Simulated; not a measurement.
Results of a calculation; reference values are marked as such.
Db103+, configuration [He]. Level of theory: scalar-relativistic Kohn-Sham, r2SCAN, spin-polarised, spherical densities, finite nucleus; meta-GGA in the generalised Kohn-Sham scheme; Fermi nuclear charge, rms radius 5.96 fm (estimated from 0.836 A^(1/3) + 0.57 fm) (a radial shooting solver on a logarithmic mesh with Libxc functionals).

Normalised radial functions P(r) = r R(r), r in bohr:

```
   r/bohr * 1s (the largest magnitude, 8.29, reaches the edge; | marks zero)
0.0009808 |                            *
 0.001063 |                             *
 0.001142 |                              *
 0.001227 |                               *
 0.001319 |                                 *
 0.001417 |                                  *
 0.001523 |                                   *
 0.001637 |                                    *
 0.001759 |                                      *
  0.00189 |                                       *
 0.002031 |                                        *
 0.002183 |                                          *
 0.002346 |                                           *
 0.002521 |                                            *
 0.002709 |                                             *
 0.002911 |                                               *
 0.003129 |                                                *
 0.003362 |                                                 *
 0.003613 |                                                  *
 0.003883 |                                                   *
 0.004173 |                                                    *
 0.004485 |                                                    *
 0.004858 |                                                     *
 0.005221 |                                                      *
  0.00561 |                                                      *
 0.006029 |                                                      *
 0.006479 |                                                      *
 0.006963 |                                                      *
 0.007483 |                                                     *
 0.008042 |                                                     *
 0.008642 |                                                    *
 0.009287 |                                                   *
 0.009981 |                                                 *
  0.01073 |                                                *
  0.01153 |                                              *
  0.01239 |                                            *
  0.01331 |                                          *
  0.01431 |                                        *
  0.01537 |                                     *
  0.01652 |                                  *
  0.01775 |                                *
  0.01908 |                             *
   0.0205 |                          *
  0.02221 |                       *
  0.02387 |                    *
  0.02565 |                 *
  0.02757 |               *
  0.02963 |            *
  0.03184 |          *
  0.03421 |        *
  0.03677 |      *
  0.03951 |     *
  0.04246 |   *
  0.04563 |  *
```

1s: eigenvalue -178725 eV, 0 radial nodes, <r> = 0.0110 bohr, 90 % of the charge inside 0.0207 bohr.

The calculation behind this took 0.03 s (wall time) on one thread (processor not recorded).
